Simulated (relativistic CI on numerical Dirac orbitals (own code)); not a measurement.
**Energy levels of U⁶⁹⁺**

These numbers are calculated, not measured: Dirac-Coulomb-Breit CI, orbitals from a KLI potential per configuration, a model potential for QED, unscaled Slater integrals (own radial code, finite nucleus).

Configuration list (outside the closed core [Ne]): 3s²3p⁶3d⁵, 3s²3p⁵3d⁶, 3s²3p⁴3d⁷, 3s3p⁶3d⁶, 3p⁶3d⁷, 3s3p⁵3d⁷, 3s²3p⁶3d⁴4s, 3s²3p⁶3d⁴4p, 3s²3p⁴3d⁶4s, 3s²3p⁶3d⁴4d, 3s²3p⁴3d⁶4p, 3s²3p⁵3d⁵4s, 3s²3p⁶3d⁴4f, 3s3p⁵3d⁶4s, 3s²3p⁵3d⁵4p, 3s3p⁵3d⁶4p, 3s²3p⁶3d³4s², 3s3p⁶3d⁵4s, 3s²3p⁶3d³4s4p, 3s²3p⁵3d⁴4s². Levels of other configurations are missing.

The lowest level is 3s²3p⁶3d⁵ ²D5/2, with 28 % of that term; Hund's rules for 3s²3p⁶3d⁵ give ⁶S with J = 5/2, of which the calculation keeps J, while another term leads.

| No. | Configuration | Term | J | E (eV) | % | Next component (%) | Landé g | jj configuration (%) |
| --- | --- | --- | --- | --- | --- | --- | --- | --- |
| 1 | 3s²3p⁶3d⁵ | ²D | 5/2 | 0.000 | 28 | 22 ⁴P | 1.217 | 3d5/2 (99) |
| 2 | 3s²3p⁶3d⁵ | ⁶S | 5/2 | 182.629 | 29 | 24 ⁴P | 1.305 | 3d3/2^3 3d5/2^2 (99) |
| 3 | 3s²3p⁶3d⁵ | ⁴G | 7/2 | 196.865 | 29 | 27 ²F | 1.154 | 3d3/2^3 3d5/2^2 (100) |
| 4 | 3s²3p⁶3d⁵ | ²H | 11/2 | 197.447 | 47 | 28 ⁴G | 1.080 | 3d3/2^3 3d5/2^2 (100) |
| 5 | 3s²3p⁶3d⁵ | ⁴D | 3/2 | 200.320 | 36 | 26 ⁴P | 1.099 | 3d3/2^3 3d5/2^2 (100) |
| 6 | 3s²3p⁶3d⁵ | ²G | 9/2 | 206.349 | 37 | 23 ⁴F | 1.117 | 3d3/2^3 3d5/2^2 (99) |
| 7 | 3s²3p⁶3d⁵ | ²D | 5/2 | 212.361 | 41 | 22 ²F | 1.113 | 3d3/2^3 3d5/2^2 (99) |
| 8 | 3s²3p⁶3d⁵ | ²F | 7/2 | 217.800 | 39 | 37 ²G | 1.051 | 3d3/2^3 3d5/2^2 (99) |
| 9 | 3s²3p⁶3d⁵ | ²S | 1/2 | 220.054 | 37 | 32 ⁴P | 1.699 | 3d3/2^3 3d5/2^2 (98) |
| 10 | 3s²3p⁶3d⁵ | ²D | 3/2 | 244.349 | 67 | 15 ⁴F | 0.805 | 3d3/2^3 3d5/2^2 (98) |
| 11 | 3s²3p⁶3d⁵ | ⁶S | 5/2 | 377.815 | 40 | 26 ⁴G | 1.328 | 3d3/2^2 3d5/2^3 (98) |
| 12 | 3s²3p⁶3d⁵ | ⁴G | 11/2 | 389.124 | 51 | 48 ²I | 1.084 | 3d3/2^2 3d5/2^3 (100) |
| 13 | 3s²3p⁶3d⁵ | ⁴D | 7/2 | 389.827 | 52 | 43 ⁴G | 1.200 | 3d3/2^2 3d5/2^3 (100) |
| 14 | 3s²3p⁶3d⁵ | ⁴G | 9/2 | 392.172 | 66 | 34 ²G | 1.132 | 3d3/2^2 3d5/2^3 (99) |
| 15 | 3s²3p⁶3d⁵ | ²I | 13/2 | 394.880 | 100 |  | 1.057 | 3d3/2^2 3d5/2^3 (100) |
| 16 | 3s²3p⁶3d⁵ | ⁴D | 1/2 | 400.917 | 79 | 19 ²S | 0.394 | 3d3/2^2 3d5/2^3 (99) |
| 17 | 3s²3p⁶3d⁵ | ⁴P | 3/2 | 401.780 | 54 | 36 ⁴F | 1.146 | 3d3/2^2 3d5/2^3 (99) |
| 18 | 3s²3p⁶3d⁵ | ²F | 5/2 | 402.734 | 42 | 34 ⁴D | 1.016 | 3d3/2^2 3d5/2^3 (99) |
| 19 | 3s²3p⁶3d⁵ | ²H | 9/2 | 409.070 | 54 | 46 ⁴F | 1.086 | 3d3/2^2 3d5/2^3 (100) |
| 20 | 3s²3p⁶3d⁵ | ²G | 7/2 | 412.453 | 61 | 35 ²F | 0.971 | 3d3/2^2 3d5/2^3 (100) |
| 21 | 3s²3p⁶3d⁵ | ²D | 3/2 | 415.629 | 81 | 18 ⁴D | 0.855 | 3d3/2^2 3d5/2^3 (98) |
| 22 | 3s²3p⁶3d⁵ | ⁴F | 5/2 | 416.444 | 66 | 26 ²D | 1.042 | 3d3/2^2 3d5/2^3 (100) |
| 23 | 3s²3p⁶3d⁵ | ²G | 7/2 | 424.524 | 49 | 31 ²F | 1.016 | 3d3/2^2 3d5/2^3 (99) |
| 24 | 3s²3p⁶3d⁵ | ⁴P | 1/2 | 425.154 | 51 | 45 ²P | 1.725 | 3d3/2^2 3d5/2^3 (97) |
| 25 | 3s²3p⁶3d⁵ | ²G | 9/2 | 436.711 | 82 | 10 ⁴F | 1.097 | 3d3/2^2 3d5/2^3 (99) |
| 26 | 3s²3p⁶3d⁵ | ²P | 3/2 | 458.039 | 74 | 23 ²D | 1.167 | 3d3/2^2 3d5/2^3 (99) |
| 27 | 3s²3p⁶3d⁵ | ²D | 5/2 | 464.316 | 83 | 9 ²F | 1.164 | 3d3/2^2 3d5/2^3 (99) |
| 28 | 3s²3p⁶3d⁵ | ⁴P | 5/2 | 587.509 | 32 | 24 ²F | 1.254 | 3d3/2 3d5/2^4 (99) |
| 29 | 3s²3p⁶3d⁵ | ²F | 7/2 | 600.004 | 28 | 24 ⁴G | 1.164 | 3d3/2 3d5/2^4 (100) |
| 30 | 3s²3p⁶3d⁵ | ²H | 11/2 | 600.749 | 52 | 27 ²I | 1.064 | 3d3/2 3d5/2^4 (100) |
| 31 | 3s²3p⁶3d⁵ | ⁴D | 3/2 | 604.355 | 33 | 26 ²D | 1.017 | 3d3/2 3d5/2^4 (100) |
| 32 | 3s²3p⁵3d⁶ | ⁴G° | 11/2 | 608.024 | 44 | 27 ⁶F° | 1.246 | 3p3/2^3 3d5/2^2 (98) |
| 33 | 3s²3p⁶3d⁵ | ²G | 9/2 | 610.742 | 47 | 21 ⁴F | 1.107 | 3d3/2 3d5/2^4 (99) |
| 34 | 3s²3p⁶3d⁵ | ²D | 5/2 | 617.277 | 54 | 23 ²F | 1.101 | 3d3/2 3d5/2^4 (99) |
| 35 | 3s²3p⁵3d⁶ | ²D° | 5/2 | 619.215 | 32 | 23 ⁴P° | 1.230 | 3p3/2^3 3d5/2^2 (99) |
| 36 | 3s²3p⁵3d⁶ | ⁴F° | 9/2 | 621.401 | 39 | 25 ²G° | 1.229 | 3p3/2^3 3d5/2^2 (99) |
| 37 | 3s²3p⁶3d⁵ | ²G | 7/2 | 622.227 | 46 | 37 ²F | 1.021 | 3d3/2 3d5/2^4 (99) |
| 38 | 3s²3p⁵3d⁶ | ⁴D° | 7/2 | 626.974 | 39 | 25 ²F° | 1.261 | 3p3/2^3 3d5/2^2 (98) |
| 39 | 3s²3p⁶3d⁵ | ²S | 1/2 | 630.258 | 40 | 37 ²P | 1.444 | 3d3/2 3d5/2^4 (98) |
| 40 | 3s²3p⁵3d⁶ | ²P° | 1/2 | 635.408 | 42 | 21 ⁴D° | 1.103 | 3p3/2^3 3d5/2^2 (99) |
| 41 | 3s²3p⁶3d⁵ | ²D | 3/2 | 653.072 | 73 | 15 ²P | 0.838 | 3d3/2 3d5/2^4 (99) |
| 42 | 3s²3p⁵3d⁶ | ⁴D° | 7/2 | 654.997 | 30 | 29 ²F° | 1.191 | 3p3/2^3 3d5/2^2 (99) |
| 43 | 3s²3p⁵3d⁶ | ²P° | 3/2 | 664.321 | 37 | 18 ⁴D° | 1.308 | 3p3/2^3 3d5/2^2 (97) |
| 44 | 3s²3p⁵3d⁶ | ²D° | 5/2 | 682.140 | 28 | 21 ²F° | 1.188 | 3p3/2^3 3d5/2^2 (98) |
| 45 | 3s²3p⁵3d⁶ | ²P° | 3/2 | 683.508 | 26 | 23 ²D° | 1.328 | 3p3/2^3 3d5/2^2 (98) |

Energies count from the lowest computed level; ° marks odd parity. Filled j subshells are mostly left out of the jj labels.

The mean weight of the leading LS term, summed over parents, in these 45 levels is 49 %, and that of the leading jj configuration (from the same eigenvectors) 99 %, so the LS labels are nominal.

At this charge energies of transitions that change n are usually good to better than 1 %, and those within a shell (Δn = 0) to a few per cent.

LS names give the leading component of a level, which can be under half, so a name can repeat, a term be missing and a line seem to break the LS rules.

The calculation behind this took 16 s of wall time on one thread (processor not recorded).
